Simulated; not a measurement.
All-electron atom: At54+ in [Ar] 3d10 4s1.5 4p1 5p0.5 (fractional occupations, a model configuration).

All-electron calculation, Dirac Kohn-Sham, LDA (Slater exchange, Perdew-Wang correlation), spin-unpolarised, spherical densities, finite nucleus; open shells are shared between the two j in proportion to 2j + 1; Fermi nuclear charge, rms radius 5.5391 fm. Program: a radial shooting solver on a logarithmic mesh with Libxc functionals.

Energy parts (hartree):
total: -20597.3027
kinetic: 24623.7976
electron-nucleus: -48528.3686
Hartree: 3589.8159
exchange-correlation: -282.5476

Orbitals (lengths in bohr, moments of r in powers of bohr; <r^-3> diverges for s and p1/2):
| orbital | occ. | eigenvalue (hartree) | <r^-3> |
|---|---|---|---|
| 1s1/2 | 2 | -3627.311 | - |
| 2s1/2 | 2 | -748.5446 | - |
| 2p1/2 | 2 | -725.2206 | - |
| 2p3/2 | 4 | -629.3558 | 26690 |
| 3s1/2 | 2 | -261.5965 | - |
| 3p1/2 | 2 | -251.2597 | - |
| 3p3/2 | 4 | -228.6870 | 6720 |
| 3d3/2 | 4 | -212.2156 | 1190 |
| 3d5/2 | 6 | -207.3818 | 956.9 |
| 4s1/2 | 1.5 | -128.5203 | - |
| 4p1/2 | 0.333333 | -124.0072 | - |
| 4p3/2 | 0.666667 | -116.1876 | 2408 |
| 4d3/2 | 0 | -109.2649 | 425.8 |
| 4d5/2 | 0 | -107.5751 | 338.8 |
| 4f5/2 | 0 | -99.94909 | 92.80 |
| 4f7/2 | 0 | -99.41531 | 88.45 |
| 5s1/2 | 0 | -76.32995 | - |
| 5p1/2 | 0.166667 | -74.11387 | - |
| 5p3/2 | 0.333333 | -70.48722 | 1135 |
| 6p1/2 | 0 | -49.26237 | - |
| 6p3/2 | 0 | -47.27662 | 627.1 |

The highest occupied level is 5p3/2 at -1918.1 eV. The configuration is held as typed, so some empty levels lie below it. The electron density at the nucleus is 3.487e+06 e/bohr^3. The density falls to 0.001 e/bohr^3 at r = 1.08 bohr. Summed over all electrons, <r^2> = 1.008 bohr^2, which gives a Langevin (diamagnetic) susceptibility term of -0.799 x 10^-6 cm^3/mol.

Cost: the run behind this took 0.15 s (wall time) on one thread (processor not recorded).
